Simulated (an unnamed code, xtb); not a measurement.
# C2HNSn: which of two isomers lies lower

Structure X is `N=C=[C]=[Sn]`, a singlet and structure Y is `C#C[N]=[Sn]`, a singlet. Both are isolated molecules in the gas phase, relaxed with PBE0-D3(BJ)/def2-SVP.

X (Å):

```xyz
5

C     0.5544    0.3287    1.5530
C     0.3780    0.8325    0.3698
N     0.6154   -0.2045    2.6523
Sn    0.1097    1.5872   -1.4080
H     1.3713   -0.0707    3.3148
```

Y (Å):

| atom | x (Å) | y (Å) | z (Å) |
| --- | --- | --- | --- |
| C | 0.0000 | 0.0000 | -1.4152 |
| C | 0.0000 | 0.0000 | -0.1846 |
| N | 0.0000 | 0.0000 | 1.0968 |
| Sn | 0.0000 | 0.0000 | 2.9902 |
| H | 0.0000 | 0.0000 | -2.4872 |

Q: Estimate E(Y) − E(X) at the level CCSD(T)/def2-TZVPP.

A: Calculated at CCSD(T)/def2-TZVPP: E(Y) − E(X) = −8.4 kJ/mol, so structure Y lies lower.

The same difference at several levels:

```tsv
level	geometry	E(Y) − E(X) (kJ/mol)	departure from the last row (kJ/mol)	job, with rough time for the two
GFN2-xTB	GFN2-xTB	−69.4	−61.0	optimisation
HF/STO-3G	GFN2-xTB	−139.2	−130.8	single point, 1.9 s
r2SCAN-D4/def2-SVP	GFN2-xTB	+10.7	+19.1	single point, 7.2 s
PBE0-D3(BJ)/def2-SVP	PBE0-D3(BJ)/def2-SVP	+6.3	+14.7	optimisation, 53 s
HF/def2-TZVPP	PBE0-D3(BJ)/def2-SVP	+13.3	+21.7	part of the CCSD(T) run
MP2/def2-TZVPP	PBE0-D3(BJ)/def2-SVP	−15.7	−7.2	part of the CCSD(T) run
CCSD(T)/def2-TZVPP	PBE0-D3(BJ)/def2-SVP	−8.4		single point, 3.5 min
```

As drawn, Y has 1 C≡C, 1 C–N, 1 N=Sn, 1 C–H in place of 1 C=N, 1 C=C, 1 C=Sn, 1 N–H.

r2SCAN-D4/def2-SVP, PBE0-D3(BJ)/def2-SVP, HF/def2-TZVPP put the two in the other order. The largest departure from CCSD(T)/def2-TZVPP is that of HF/STO-3G, 130.8 kJ/mol.

With harmonic frequencies from PBE0-D3(BJ)/def2-SVP (ideal gas, rigid rotor, one conformer each, 298.15 K, 1 atm): on the last row, ΔE + ΔZPE = −7.4, ΔH = −8.1, ΔG = −2.7 kJ/mol.

The T1 diagnostic of structures X and Y is large, so the coupled-cluster value is less sure. The correlated steps freeze 7 core orbitals; the filled d shell of Sn is correlated, in a basis made for valence electrons. Atoms past krypton carry core potentials in the def2 sets, other sets are all-electron and non-relativistic, and no spin–orbit term is included. Mirror images aren't counted in ΔG. Run with the unnamed code, xtb 6.7.1; the last row on 1 thread of Arm Neoverse N1 on a shared host.

Wall times with 5 atoms in the input: unnamed code (10 runs), 0.97 s to 2.8 min each. They ran on one thread of Arm Neoverse N1. The machines were shared, so the times are rough. The unnamed code was a development build.
